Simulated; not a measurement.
Reactions of CH₆BFSi (`CB(F)[SiH3]`).

Computed with an electronic-structure code on PBE0-D4/def2-TZVP structures; ΔE is electronic, products minus reactants. CBS: MP2 limit from def2 TZ/QZ plus the TZ coupled-cluster correction, frozen cores. This one scheme is used for every species, atoms too. Functionals use def2-TZVPP. No spin–orbit coupling; open shells (•) take unrestricted orbitals. Spin–orbit coupling would lower the free atoms: a little for F. One conformer a species, not always the lowest.

```csv
reaction,CCSD(T)/CBS(def2) (kJ/mol)
`CB(F)[SiH3]` + `[CH3][AlH2]` → `[CH3][AlH][B](C)F` + SiH₄,15
`CB(F)[SiH3]` + NH₃ → `CB(N)[SiH3]` + H–F,-1
`CB(F)[SiH3]` + `C=N` → `C=NB(C)[SiH3]` + H–F,18
`CB(F)[SiH3]` + `O[SiH3]` → `CB(F)O[SiH3]` + SiH₄,?
`CB(F)[SiH3]` + `BC=C` → `C=CBB(C)F` + SiH₄,-2
`CB(F)[SiH3]` + CH₃NH₂ → `CNB(F)[SiH3]` + CH₄,?
`CB(F)[SiH3]` → `C[B][SiH3]`• + F•,?
`CB(F)[SiH3]` + `OBOCF` → `FCOBO[SiH3]` + `CBF`,-114
`CB(F)[SiH3]` + `CCO` → `CCOB(C)F` + SiH₄,-180
`CB(F)[SiH3]` → `FB[SiH3]` + `[CH2]` (triplet),493
```

(1) Fill in the missing values. (Estimate.)

Largest T1 diagnostic: 0.015, for `C=NB(C)[SiH3]`.

## Answers

(1) The program gave: `CB(F)[SiH3]` + `O[SiH3]` → `CB(F)O[SiH3]` + SiH₄: -176.0 kJ/mol; `CB(F)[SiH3]` + CH₃NH₂ → `CNB(F)[SiH3]` + CH₄: -140.0 kJ/mol; `CB(F)[SiH3]` → `C[B][SiH3]`• + F•: +697.9 kJ/mol.

Wall-clock times of runs on species here: PBE0-D4/def2-TZVP vibrational analysis (19 runs), 1.2 s to 3.9 min each. They ran on 2 to 4 threads of various AMD EPYC and Arm Neoverse processors (where recorded). Some shared hosts; development build.
